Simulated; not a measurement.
`[SiH3][SiH]1N[SiH2]1` + `[ZnH2]` → `[ZnH][SiH]1N[SiH2]1` + SiH₄ at 400 K and 1 bar (formal exchange of groups at the Si–Si bond).

Isolated molecules relaxed with PBE0-D4/def2-TZVP; ΔE leaves out vibrations. CCSD(T)/CBS is the MP2 limit (def2-TZVPP, def2-QZVPP) plus CCSD(T) − MP2 in def2-TZVPP, frozen cores. This one scheme is used for every species. Scalar relativity is left out up to krypton. Close contacts that the SMILES don't draw, and that count in the energies: H···Si 1.63 Å in `[SiH3][SiH]1N[SiH2]1`.

| species | CCSD(T)/CBS energy (Eh) | H − E (kJ/mol) | S (J/(mol·K)) |
| --- | --- | --- | --- |
| `[SiH3][SiH]1N[SiH2]1` | -926.11042 | 207.0 | 389.8 |
| `[ZnH2]` | -1779.54550 | 43.9 | 212.3 |
| `[ZnH][SiH]1N[SiH2]1` | -2414.22830 | 158.2 | 385.9 |
| SiH₄ | -291.46306 | 96.9 | 218.6 |

H − E and S are ideal-gas, rigid-rotor, harmonic terms from PBE0-D4/def2-TZVP, for one conformer and one mirror image of each species. 1 Eh = 2625.50 kJ/mol, R = 8.31446 J/(mol·K).

**Question.** By hand: ΔE, ΔH, ΔS and ΔG.

**Answer.** ΔE = (-2414.22830) + (-291.46306) − (-926.11042) − (-1779.54550) = -0.03544 Eh = -93.0 kJ/mol. Δ(H − E) = 158.2 + 96.9 − 207.0 − 43.9 = 4.2, so ΔH = -88.8 kJ/mol. ΔS = 385.9 + 218.6 − 389.8 − 212.3 = 2.4 J/(mol·K). ΔG = -88.8 − 400 × (2.4)/1000 = -89.8 kJ/mol.

**Question.** By hand: the equilibrium constant, and the temperature at which ΔG would vanish if ΔH and ΔS stayed fixed.

**Answer.** log₁₀ K = −ΔG/(RT ln 10) = 11.7. ΔH and −TΔS have one sign here, so there is no such temperature. One of them is within its doubt of zero, so this could turn.

The number of gas molecules stays the same, so ΔS is small and ΔH decides. A doubt of 5 kJ/mol in ΔE shifts log₁₀ K by 0.7 here. Other conformers and mirror images would add mixing entropy, several J/(mol·K) or more a flexible species. These are equilibria of isolated gas molecules and say nothing of rates. Largest T1 diagnostic: 0.017 (customary marks: 0.02 for closed shells, 0.045 for open ones).

Wall-clock times of runs on species here (3 to 11 atoms): PBE0-D4/def2-TZVPP single point (4 runs), 0.45 to 3.7 s each on 2 to 4 threads; CCSD(T)/def2-QZVPP single point, 12 s on 2 threads; MP2/def2-QZVPP single point, 16 s on 4 threads; PBE0-D4/def2-TZVP relaxation (4 runs), 2 to 48 s each on 2 to 4 threads; CCSD(T)/def2-TZVPP single point (2 runs), 1 to 64 s each on 2 to 4 threads; PBE0-D4/def2-TZVP vibrational analysis (4 runs), 9 s to 2.2 min each on 2 to 4 threads. They ran on Arm Neoverse V1 or Arm Neoverse V2 (where recorded). Some hosts were shared, so the times are rough. The program was a development build.
